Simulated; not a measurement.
Nudged elastic band run: H$_{3}$SbTe

Input:

```yaml
crystal:
  periodic: [false, false, false]
  atoms:
    - { symbol: Sb, position_ang: [-0.749343, -0.997324, -0.531289] }
    - { symbol: Te, position_ang: [0.190886, 1.578837, -0.99522] }
    - { symbol: H, position_ang: [-1.207902, -0.698922, 1.09018] }
    - { symbol: H, position_ang: [0.76421, -1.617629, -0.028735] }
    - { symbol: H, position_ang: [1.05195, 1.661438, 0.423764] }
basis:
  gaussian: { orbitals: def2-SVP }
hamiltonian:
  xc: cam_b3lyp
  dispersion: d4
neb:
  order_check: false
  images: 8
  f_tol: 0.05
  max_iterations: 38
  initial_path: idpp
  climbing: false
  final_atoms:
    - { symbol: Sb, position_ang: [-0.60958687, -0.76720548, -0.47197102] }
    - { symbol: Te, position_ang: [0.92183169, 1.37520705, 0.41120679] }
    - { symbol: H, position_ang: [-1.37008503, -1.00406314, 1.04351401] }
    - { symbol: H, position_ang: [0.58445883, -1.92995955, -0.08084942] }
    - { symbol: H, position_ang: [0.52318238, 2.25242111, -0.94320035] }
```

Run as:

```bash
$ dft run input.yaml --threads 1 --pin off --max-ram 2048MiB --backend cpu --events-out ev --progress --plain --runs-dir out
```

Output, in part (warnings, iteration lines, the closing report on the highest movable image, with atoms numbered from 0):

```
NEB end point (image 0): max|allowed force component| = 4.152e-3 eV/Å (the criterion of neb.relax_end_points is 1.000e-2)
NEB end point (image 9): max|allowed force component| = 2.140e-3 eV/Å (the criterion of neb.relax_end_points is 1.000e-2)
NEB iter   1: max|band force component| = 1.277e0 eV/Å  barrier→ = 0.3142 eV  barrier← = 0.3465 eV  Δτ_max = 0.2000 Å  (249 SCF iters)
NEB iter   2: max|band force component| = 1.289e0 eV/Å  barrier→ = 0.3080 eV  barrier← = 0.3403 eV  Δτ_max = 0.1002 Å  (261 SCF iters)
NEB iter   3: max|band force component| = 5.725e-1 eV/Å  barrier→ = 0.1291 eV  barrier← = 0.1614 eV  Δτ_max = 0.2000 Å  (250 SCF iters)
NEB iter   4: max|band force component| = 1.220e0 eV/Å  barrier→ = 0.1995 eV  barrier← = 0.2319 eV  Δτ_max = 0.1009 Å  (245 SCF iters)
NEB iter   5: max|band force component| = 2.375e-1 eV/Å  barrier→ = 0.0811 eV  barrier← = 0.1134 eV  Δτ_max = 0.1341 Å  (248 SCF iters)
NEB iter   6: max|band force component| = 2.023e-1 eV/Å  barrier→ = 0.0825 eV  barrier← = 0.1148 eV  Δτ_max = 0.0213 Å  (253 SCF iters)
NEB iter   7: max|band force component| = 4.104e-2 eV/Å  barrier→ = 0.0819 eV  barrier← = 0.1142 eV  Δτ_max = 0.0000 Å  (444 SCF iters)
Total energy: -13879.04057375 eV, -510.0453335338 hartree
Atom 0 at    -0.865871    -0.795662    -0.488222 Å, force     0.008410     0.016121    -0.005915 eV/Å
Atom 1 at     0.947915     1.321534    -0.832558 Å, force    -0.004375    -0.011840     0.003276 eV/Å
Atom 2 at    -0.797478    -0.683124     1.218041 Å, force     0.003763    -0.005343     0.005584 eV/Å
Atom 3 at     0.367701    -1.985679    -0.482992 Å, force    -0.002656    -0.002975     0.000003 eV/Å
Atom 4 at     0.397534     2.069330     0.544431 Å, force    -0.005142     0.004037    -0.002949 eV/Å
Dipole moment:    -0.181993    -0.161817     0.059933 e Å
```

The run converged. No image climbed, so the highest image needn't sit at the top of the path.

Final band (atoms are numbered from 1 in the order of the input):

```json
{"image": "0", "path coordinate (Å)": "0.00", "energy (eV)": "0.000", "dihedral H3–Sb1–Te2–H5 (°)": "46"}
{"image": "1", "path coordinate (Å)": "0.37", "energy (eV)": "0.011", "dihedral H3–Sb1–Te2–H5 (°)": "28"}
{"image": "2", "path coordinate (Å)": "0.73", "energy (eV)": "0.041", "dihedral H3–Sb1–Te2–H5 (°)": "8"}
{"image": "3", "path coordinate (Å)": "1.10", "energy (eV)": "0.072", "dihedral H3–Sb1–Te2–H5 (°)": "-12"}
{"image": "4", "path coordinate (Å)": "1.46", "energy (eV)": "0.082", "dihedral H3–Sb1–Te2–H5 (°)": "-32"}
{"image": "5", "path coordinate (Å)": "1.82", "energy (eV)": "0.065", "dihedral H3–Sb1–Te2–H5 (°)": "-53"}
{"image": "6", "path coordinate (Å)": "2.19", "energy (eV)": "0.031", "dihedral H3–Sb1–Te2–H5 (°)": "-73"}
{"image": "7", "path coordinate (Å)": "2.55", "energy (eV)": "-0.004", "dihedral H3–Sb1–Te2–H5 (°)": "-93"}
{"image": "8", "path coordinate (Å)": "2.92", "energy (eV)": "-0.025", "dihedral H3–Sb1–Te2–H5 (°)": "-113"}
{"image": "9", "path coordinate (Å)": "3.28", "energy (eV)": "-0.032", "dihedral H3–Sb1–Te2–H5 (°)": "-134"}
```

The run took 4.5 min on 1 thread of Intel(R) Xeon(R) Platinum 8259CL CPU @ 2.50GHz (Skylake/Cascade Lake) (shared host), peak memory 0.18 GiB.
